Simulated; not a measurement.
Program: an electronic-structure code. Geometries: PBE0-D4/def2-TZVP. ΔE: electronic, gas phase. CCSD(T)/CBS is the MP2 limit (def2-TZVPP, def2-QZVPP) plus CCSD(T) − MP2 in def2-TZVPP, frozen cores. Double bonds are as drawn, so ΔE can hold a change between cis and trans. DFT in def2-TZVPP. B3LYP here is the variant with VWN-RPA as its local correlation; programs differ in this. For Br, Ge outer-core shells are correlated without core-valence functions, which leaves a few kJ/mol of doubt a bond. Scalar relativity is left out up to krypton. One conformer a species, not always the lowest.

`[CH3][GeH]([F])[SiH3]` + `F/C=C(\F)Br` → `[CH3][GeH]([F])[SiH2]F` + `F/C=C/Br`  (formal exchange of groups at the Si–H bond)

```json
{"level": "PBE-D4", "ΔE (kcal/mol)": "-45.7", "difference from CCSD(T)/CBS": "6.7"}
{"level": "r2SCAN-D4", "ΔE (kcal/mol)": "-48.6", "difference from CCSD(T)/CBS": "3.8"}
{"level": "PBE0-D4", "ΔE (kcal/mol)": "-47.8", "difference from CCSD(T)/CBS": "4.6"}
{"level": "B3LYP-D4", "ΔE (kcal/mol)": "-49.9", "difference from CCSD(T)/CBS": "2.5"}
{"level": "ωB97X-V", "ΔE (kcal/mol)": "-49.3", "difference from CCSD(T)/CBS": "3.1"}
{"level": "B2PLYP", "ΔE (kcal/mol)": "-51.6", "difference from CCSD(T)/CBS": "0.8"}
{"level": "PBE", "ΔE (kcal/mol)": "-45.8", "difference from CCSD(T)/CBS": "6.6"}
{"level": "PBE0", "ΔE (kcal/mol)": "-47.9", "difference from CCSD(T)/CBS": "4.5"}
{"level": "HF/def2-TZVPP", "ΔE (kcal/mol)": "-54.5", "difference from CCSD(T)/CBS": "-2.1"}
{"level": "SCS-MP2/def2-TZVPP", "ΔE (kcal/mol)": "-53.1", "difference from CCSD(T)/CBS": "-0.7"}
{"level": "CCSD(T)/def2-TZVPP", "ΔE (kcal/mol)": "-51.1", "difference from CCSD(T)/CBS": "1.3"}
{"level": "MP2/def2-QZVPP", "ΔE (kcal/mol)": "-54.4", "difference from CCSD(T)/CBS": "-2.0"}
{"level": "SCS-MP2/def2-QZVPP", "ΔE (kcal/mol)": "-54.1", "difference from CCSD(T)/CBS": "-1.7"}
{"level": "HF/CBS(def2)", "ΔE (kcal/mol)": "-55.0", "difference from CCSD(T)/CBS": "-2.6"}
{"level": "MP2/CBS(def2)", "ΔE (kcal/mol)": "-54.8", "difference from CCSD(T)/CBS": "-2.4"}
{"level": "CCSD/CBS(def2)", "ΔE (kcal/mol)": "-53.2", "difference from CCSD(T)/CBS": "-0.8"}
{"level": "CCSD(T)/CBS", "ΔE (kcal/mol)": "-52.4", "difference from CCSD(T)/CBS": "0"}
```

Largest T1 diagnostic among the species: 0.012.

In def2-TZVPP, CCSD(T) changes the Hartree–Fock value by +3.4 kcal/mol (the triples alone add +0.8 kcal/mol) and MP2 changes it by +1.0 kcal/mol. From PBE to PBE0 (25 % exact exchange), in def2-TZVPP and without D4, ΔE moves by −2.1 kcal/mol.

CCSD(T)/CBS has its own doubt, a few kJ/mol and more with outer-core shells, so smaller differences from it don't rank the levels.

Wall times of runs on species here (6 to 11 atoms): PBE-D4/def2-TZVPP single point (4 runs), 2.5 to 4.7 s each on 2 to 4 threads; r2SCAN-D4/def2-TZVPP single point (4 runs), 5.5 to 11 s each on 2 to 4 threads; B3LYP-D4/def2-TZVPP single point (4 runs), 3.9 to 8 s each on 2 to 4 threads; MP2/def2-QZVPP single point (4 runs), 4.4 to 37 s each on 2 to 4 threads, plus one NVIDIA H100 GPU for one of the runs; PBE0-D4/def2-TZVP relaxation (4 runs), 26 to 55 s each on 2 to 4 threads, plus one NVIDIA H100 GPU for one of the runs; CCSD(T)/def2-TZVPP single point (4 runs), 7 s to 4.1 min each on 2 to 4 threads, plus one NVIDIA H100 GPU for one of the runs. They ran on AMD EPYC 7R13 or Arm Neoverse V1 (where recorded). Some hosts and some GPUs were shared, and the program was a development build.
